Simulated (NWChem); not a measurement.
System meant: CH7BS; SMILES of its parts BC.S

Here is an NWChem input.

```
start job
memory heap 200 mb stack 900 mb global 1100 mb
geometry units angstroms noautosym nocenter noautoz
  B     -0.773398    -0.709117     0.000000
  H     -1.448535    -0.616024     1.015859
  H     -1.448535    -0.616024    -1.015859
  C      0.406513    -1.788096     0.000000
  H      1.054436    -1.740900    -0.892536
  H     -0.046295    -2.794747     0.000000
  H      1.054436    -1.740900     0.892536
  S     -0.004343     1.170645     0.000000
  H      0.932664     1.122015     0.977289
  H      0.932664     1.122015    -0.977289
end
basis spherical
  * library 6-31g*
end
dft
  xc xtpss03 ctpss03
  iterations 150
end
property
  shielding 7 1 2 4 5 6 8 9
end
task dft property
```

End of the output:

```
 Vector   20  Occ=0.000000D+00  E= 4.808707D-02
              MO Center= -2.3D-01,  1.9D-01, -7.4D-11, r^2= 4.2D+00
   Bfn.  Coefficient  Atom+Function         Bfn.  Coefficient  Atom+Function
  ----- ------------  ---------------      ----- ------------  ---------------
     6      1.241724   1 B  s                48     -1.131882   8 S  s
    50      1.009807   8 S  py                8      0.962862   1 B  py
     7      0.439798   1 B  px                4      0.396652   1 B  py
    58      0.376333   9 H  s                60      0.376333  10 H  s
    44     -0.346743   8 S  s                36      0.226089   6 H  s

 center of mass
 --------------
 x =  -0.08335462 y =   0.08706385 z =   0.00000000

 moments of inertia (a.u.)
 ------------------
         394.533345127200           8.509821630917           0.000000000000
           8.509821630917          79.580955864861           0.000000000000
           0.000000000000           0.000000000000         434.040301027253

     Multipole analysis of the density
     ---------------------------------

     L   x y z        total         alpha         beta         nuclear
     -   - - -        -----         -----         ----         -------
     0   0 0 0     -0.000000    -17.000000    -17.000000     34.000000

     1   1 0 0      1.046383      0.964032      0.964032     -0.881680
     1   0 1 0      0.940474      1.234070      1.234070     -1.527666
     1   0 0 1     -0.000000     -0.000000     -0.000000      0.000000

     2   2 0 0    -22.539083    -32.954091    -32.954091     43.369099
     2   1 1 0      1.070395      2.972208      2.972208     -4.874020
     2   1 0 1     -0.000000     -0.000000     -0.000000      0.000000
     2   0 2 0    -22.312311   -119.669010   -119.669010    217.025708
     2   0 1 1      0.000000      0.000000      0.000000      0.000000
     2   0 0 2    -20.738858    -20.310143    -20.310143     19.881428

          -----------------------------------------
          Chemical Shielding Tensors (GIAO, in ppm)
          -----------------------------------------

 ------------------------------------------------------------------------
  xtpss03: d2 not coded                    0
 ------------------------------------------------------------------------
 ------------------------------------------------------------------------
  current input line :
    25: task dft property
 ------------------------------------------------------------------------
 ------------------------------------------------------------------------
 This error has not yet been assigned to a category
 ------------------------------------------------------------------------
 For more information see the NWChem manual at https://nwchemgit.github.io

0: xtpss03: d2 not coded:Received an Error in Communication
```

Q: What is wrong, and how is it mended?

A: The run crashed. Cause: this functional's second derivatives, which shieldings need, aren't coded here; the fix takes a hybrid GGA instead. This input runs:
```
start job
memory heap 200 mb stack 900 mb global 1100 mb
geometry units angstroms noautosym nocenter noautoz
  B     -0.773398    -0.709117     0.000000
  H     -1.448535    -0.616024     1.015859
  H     -1.448535    -0.616024    -1.015859
  C      0.406513    -1.788096     0.000000
  H      1.054436    -1.740900    -0.892536
  H     -0.046295    -2.794747     0.000000
  H      1.054436    -1.740900     0.892536
  S     -0.004343     1.170645     0.000000
  H      0.932664     1.122015     0.977289
  H      0.932664     1.122015    -0.977289
end
basis spherical
  B library 6-31g*
  H library 6-31g*
  C library 6-31g*
  S library 6-31g*
end
dft
  xc pbe0
  iterations 150
end
property
  shielding 7 1 2 4 5 6 8 9
end
task dft property
```
It converges to -465.07784 Ha (PBE0/6-31G* (spherical d), GIAO).
